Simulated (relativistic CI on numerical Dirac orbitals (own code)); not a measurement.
Forbidden lines of Ts LI

Calculated at this level of theory: Dirac-Coulomb-Breit CI, separate exchange-only KLI orbitals for each configuration, model QED (radiative potential, 1s self-energy scaled to tabulated hydrogen-like ionisation energies up to Z = 110 and extrapolated), unscaled Slater integrals (own radial code, finite nucleus).

Configuration list (outside the closed core [Kr] 4d10): 4f¹⁴5s²5p⁵, 4f¹⁴5s²5p⁴5d, 4f¹⁴5s5p⁶, 4f¹⁴5s²5p⁴5f, 4f¹⁴5s5p⁵5d, 4f¹⁴5s²5p⁴5g, 4f¹⁴5s5p⁵5f, 4f¹⁴5s²5p³5d5f, 4f¹⁴5s²5p⁴6s, 4f¹⁴5s5p⁵5g, 4f¹³5s²5p⁶, 4f¹⁴5s5p⁴5d², 4f¹⁴5p⁶5d, 4f¹⁴5s²5p⁴6p, 4f¹⁴5s²5p³5f6s, 4f¹⁴5p⁶5f, 4f¹⁴5s5p⁴5d6s, 4f¹⁴5s²5p⁴6d, 4f¹⁴5s5p⁵6s, 4f¹⁴5p⁶6s, 4f¹⁴5s²5p³5f5g, 4f¹³5s²5p⁵5d, 4f¹⁴5s5p⁴5d5g, 4f¹⁴5p⁵5d², 4f¹⁴5p⁴5d³, 4f¹⁴5p⁴5d²5f, 4f¹⁴5p⁴5d²5g, 4f¹⁴5s²5p³5d6s, 4f¹⁴5s²5p²5d²6s, 4f¹⁴5s²5p²5d5f6s, 4f¹⁴5s5p³5d²6s, 4f¹⁴5s²5p²5d5g6s, 4f¹⁴5s5p³5d5f6s, 4f¹⁴5s²5p³6s², 4f¹⁴5s²5p²5d6s², 4f¹⁴5s²5p²5f6s², 4f¹⁴5s5p³5d6s², 4f¹⁴5s²5p²5g6s², 4f¹⁴5s5p³5f6s². Double excitations out of closed p, d and f shells are left out; levels of such configurations are missing from the list, as are those of other unlisted configurations, and high levels can miss mixing partners. These lack a partner that the ground configuration has and come out too high: 4f¹⁴5s²5p⁴6s, 4f¹³5s²5p⁶, 4f¹⁴5s²5p⁴6p, 4f¹⁴5s²5p⁴6d, 4f¹³5s²5p⁵5d.

| λ vac (Å) | Lower | Upper | Type | A (s⁻¹) | log gf |
| --- | --- | --- | --- | --- | --- |
| 14.489 | 4f¹⁴5s²5p⁴5d ²F7/2 [5] | 4f¹³5s²5p⁵5d ²H11/2 [379] | E2 | 1.51e+09 | -3.24 |
| 16.677 | 4f¹⁴5s²5p⁴5d ²F7/2 [5] | 4f¹⁴5s5p⁴5d² ²H11/2 [229] | E2 | 4.87e+09 | -2.61 |
| 16.722 | 4f¹⁴5s²5p⁴5d ²D3/2 [6] | 4f¹⁴5s5p⁴5d² ²P1/2 [241] | E2 | 6.52e+09 | -3.26 |
| 16.745 | 4f¹⁴5s²5p⁴5d ⁴D5/2 [3] | 4f¹⁴5s5p⁴5d² ⁴G9/2 [220] | E2 | 4.34e+09 | -2.74 |
| 17.154 | 4f¹⁴5s²5p⁴5d ²F7/2 [5] | 4f¹⁴5s5p⁴5d² ⁴G11/2 [207] | E2 | 1.36e+09 | -3.14 |
| 17.310 | 4f¹⁴5s²5p⁴5d ⁴F9/2 [8] | 4f¹⁴5s5p⁴5d² ⁶G13/2 [250] | E2 | 1.58e+09 | -3.00 |
| 18.100 | 4f¹⁴5s²5p⁴5d ⁴D5/2 [3] | 4f¹⁴5s5p⁴5d² ⁴F3/2 [195] | E2 | 2.58e+09 | -3.30 |
| 18.114 | 4f¹⁴5s²5p⁴5d ²F7/2 [5] | 4f¹⁴5s5p⁴5d² ²G7/2 [197] | E2 | 2.95e+09 | -2.94 |
| 18.144 | 4f¹⁴5s²5p⁴5d ²F7/2 [5] | 4f¹⁴5s5p⁴5d² ²F5/2 [194] | E2 | 2.07e+09 | -3.21 |
| 18.357 | 4f¹⁴5s²5p⁴5d ²D3/2 [6] | 4f¹⁴5s5p⁴5d² ⁴F5/2 [196] | E2 | 4.25e+09 | -2.89 |
| 18.485 | 4f¹⁴5s²5p⁴5d ²F7/2 [7] | 4f¹⁴5s5p⁴5d² ⁴G11/2 [207] | E2 | 2.99e+09 | -2.74 |
| 18.496 | 4f¹⁴5s²5p⁴5d ⁴D5/2 [3] | 4f¹⁴5s5p⁴5d² ⁴F9/2 [181] | E2 | 1.80e+09 | -3.03 |
| 18.497 | 4f¹⁴5s²5p⁴5d ⁴F9/2 [8] | 4f¹⁴5s5p⁴5d² ⁴H13/2 [208] | E2 | 3.12e+09 | -2.65 |
| 18.525 | 4f¹⁴5s²5p⁴5d ⁴D3/2 [2] | 4f¹⁴5s5p⁴5d² ⁴F7/2 [176] | E2 | 1.84e+09 | -3.12 |
| 18.534 | 4f¹⁴5s²5p⁴5d ²F7/2 [5] | 4f¹⁴5s5p⁴5d² ⁴F9/2 [181] | E2 | 3.12e+09 | -2.79 |
| 18.568 | 4f¹⁴5s²5p⁴5d ²F7/2 [7] | 4f¹⁴5s5p⁴5d² ⁶D9/2 [205] | E2 | 1.25e+09 | -3.19 |
| 18.703 | 4f¹⁴5s²5p⁴5d ⁴F9/2 [8] | 4f¹⁴5s5p⁴5d² ⁶G11/2 [201] | E2 | 1.47e+09 | -3.03 |
| 24.797 | 4f¹⁴5s²5p⁴5d ⁴D5/2 [3] | 4f¹⁴5s²5p³5d5f ²F7/2 [76] | E2 | 1.41e+09 | -2.98 |
| 24.845 | 4f¹⁴5s²5p⁴5d ⁴D5/2 [3] | 4f¹⁴5s²5p³5d5f ²G9/2 [75] | E2 | 1.87e+09 | -2.76 |
| 24.878 | 4f¹⁴5s²5p⁴5d ⁴D3/2 [2] | 4f¹⁴5s²5p³5d5f ²G7/2 [69] | E2 | 1.36e+09 | -2.99 |

Terms are leading LS components. Brackets give the number of a level in order of energy, since labels repeat. The list gives strong lines, with weight on those to low levels, among the lowest 400 of 8546 levels, so that lines to higher ones, which can be the strongest, are missing. Levels whose partners in the same complex of configurations lie outside the list can be far off, and so can their lines. Rates are taken at the computed energies, electric ones in the length gauge.

At this charge energies of transitions that change n are usually good to better than 1 %, and those within a shell (Δn = 0) to a few per cent.

LS names give the leading component of a level, which can be under half, so a name can repeat, a term be missing and a line seem to break the LS rules.

The run behind this needed 8 s on one thread of Intel Xeon 6975P-C (Granite Rapids). The host was shared with other jobs, which can slow a run.
